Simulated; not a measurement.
Total energies of Al(OMe2)H3 (C₂H₉AlO) from the program at r2SCAN-D4/def2-TZVP, gas phase (1 Eh = 27.2114 eV = 2625.5 kJ/mol). The reference geometry is relaxed at PBE0-D4/def2-SVP.

Cartesian coordinates in Å:
```
Al 1.444 -0.860 -0.768
O -0.234 0.064 -0.180
C -0.203 1.461 0.070
C -1.172 -0.654 0.606
H 0.533 1.896 -0.617
H 0.094 1.660 1.113
H -1.197 1.892 -0.126
H -0.924 -0.569 1.677
H -2.184 -0.263 0.422
H -1.118 -1.705 0.294
H 0.788 -2.233 -1.276
H 2.236 -0.908 0.631
H 1.938 0.219 -1.846
```

| state | geometry | energy (Eh) |
| --- | --- | --- |
| charge 0 singlet | reference | -399.20260 |
| charge 1 doublet | reference | -398.85538 |
| free Al atom (doublet) | – | -242.33055 |
| free O atom (triplet) | – | -75.05861 |
| free C atom (triplet) | – | -37.83292 |
| free H atom (doublet) | – | -0.49993 |

Problem. Work out the vertical ionisation energy to the doublet.

Solution. E(charge 1 doublet) − E(charge 0 singlet) = -398.85538 − (-399.20260) = 0.34722 Eh = 9.45 eV. For comparison, −ε of the highest occupied level is 6.42 eV at this level, 3.03 eV less.

Problem. What is the binding energy per atom against free atoms?

Solution. Atoms: 1 × (-242.33055) + 1 × (-75.05861) + 2 × (-37.83292) + 9 × (-0.49993) = -397.55437 Eh. Binding: -397.55437 − (-399.20260) = 1.64823 Eh = 44.85 eV, or 3.45 eV for each of 13 atoms (no zero-point energy, no counterpoise term).

Timing: of two timed runs behind this (r2SCAN-D4/def2-TZVP single point; inputs of 13 atoms), the shorter took 6 s of wall time and the longer 11 s, on 4 threads of Arm Neoverse N1. Launch command: `dft run in.yaml --threads 4 --pin off --events-out ev --progress --plain --max-ram 3916MiB`. The hosts were shared, and the program was a development build.
